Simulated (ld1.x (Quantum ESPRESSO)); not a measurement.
How hard is this Ac PAW potential?

ld1.x (Quantum ESPRESSO) 7.5 input, shortened:

```
&input
   title='Ac', zed=89., rel=1, dft='BP', iswitch=3,
   config='[Rn] 5f0 6d1 7s1 7p0'
 /
 &inputp
   pseudotype=3, lpaw=.true., tm=.true., lloc=-1, rcloc=3.65,
   nlcc=.true., new_core_ps=.true., rcore=1.00,
   which_augfun='BESSEL', rmatch_augfun=1.15
 /
8
6S  1  0   2.00   0.00  2.25  2.65  0.0
7S  2  0   1.00   0.00  2.25  2.65  0.0
6P  2  1   6.00   0.00  3.25  3.80  0.0
7P  3  1   0.00   0.00  3.25  3.80  0.0
6D  3  2   1.00   0.00  2.65  3.50  0.0
6D  3  2   0.00   2.90  2.65  3.50  0.0
5F  4  3   0.00   0.00  1.50  1.65  0.0
5F  4  3   0.00  -0.10  1.50  1.65  0.0
 &test
   configts(1)='5f0 6s2 6p6 6d1 7s1 7p0'
 /
```

The pseudo-atom Hamiltonian at the reference potential is diagonalised in spherical Bessel functions j_l(qr) that vanish at 20 bohr, with q² up to the cutoff. All-electron valence levels (Ry): 6s -3.4190, 7s -0.6517, 6p -1.9103, 7p -0.3864, 6d -0.5588, 5f -0.4209.

Task: How do the lowest levels (Ry) of each channel move with the cutoff, and are there ghosts?

Result:

```
cutoff (Ry)     s #1     s #2     s #3     p #1     p #2     d #1     f #1  Σ f·Δε (mRy)
          8  -3.4185  -0.6407  -0.1986  -1.9101  -0.3778  -0.5587  -0.1065          13.5
         10  -3.4187  -0.6480  -0.2006  -1.9103  -0.3856  -0.5588  -0.1091           5.0
         12  -3.4188  -0.6509  -0.2014  -1.9103  -0.3858  -0.5589  -0.1125           1.5
         15  -3.4190  -0.6516  -0.2016  -1.9103  -0.3864  -0.5589  -0.1213           0.4
         18  -3.4190  -0.6517  -0.2016  -1.9103  -0.3864  -0.5589  -0.1342           0.2
         21  -3.4190  -0.6517  -0.2016  -1.9103  -0.3864  -0.5589  -0.1624           0.1
        400  -3.4191  -0.6518  -0.2016  -1.9103  -0.3865  -0.5589  -0.4209           0.0
```

Result: no extra level below or beside the all-electron valence levels (s, p, d, f tested); 10 mRy is reached at 10 Ry and 1 mRy at 15 Ry.

The cutoffs count occupied waves only; the empty 5f level needs 45 Ry at the loose tolerance. Test run stopped at test 1 of 7 (negative rho).

Run time: the calculation behind this needed 1.9 s of wall time on one thread (processor not recorded).
